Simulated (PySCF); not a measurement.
## The 7-electron isoelectronic series, spin-free X2C

All values are computed (PySCF 2.14, energy differences of UHF-based or UKS calculations, no spin-orbit coupling). Each ion has its own even-tempered basis scaled to its charge (17s10p5d5f for the first); frozen: nothing. Ionisation energies in eV.

| ion | configuration | UHF | MP2 (all electrons) | NIST (with spin-orbit, Breit and QED) |
| --- | --- | --- | --- | --- |
| Ti¹⁵⁺ | [He] 2s2 2p3 (4S) | 1047.6 | 1047.9 | 1042.5 ± 0.8 (s) |
| Se²⁷⁺ | [He] 2s2 2p3 (4S) | 2994.5 | 2994.4 | 2964 ± 22 (s) |
| Kr²⁹⁺ | [He] 2s2 2p3 (4S) | 3417.4 | 3417.3 | 3380 ± 30 (s) |
| W⁶⁷⁺ | [He] 2s2 2p3 (4S) | 17146.1 | 17146.3 | 16588 ± 11 (s) |
| Ac⁸²⁺ | [He] 2s2 2p3 (4S) | 25857.5 | 25858.0 | 24760 ± 170 (t) |
| Th⁸³⁺ | [He] 2s2 2p3 (4S) | 26513.3 | 26513.9 | 25360 ± 190 (t) |

Each ion has its own basis, which adds noise of up to about 0.1 % along the series.

NIST values marked (s) are semi-empirical, (t) theoretical. Open shells are high-spin determinants of the terms that Hund's rules give; for the heavier ions, far from LS coupling, these are not the ground levels.

Spin-orbit coupling of the open shells is absent from the calculated values and included in NIST's; it grows fast with Z.
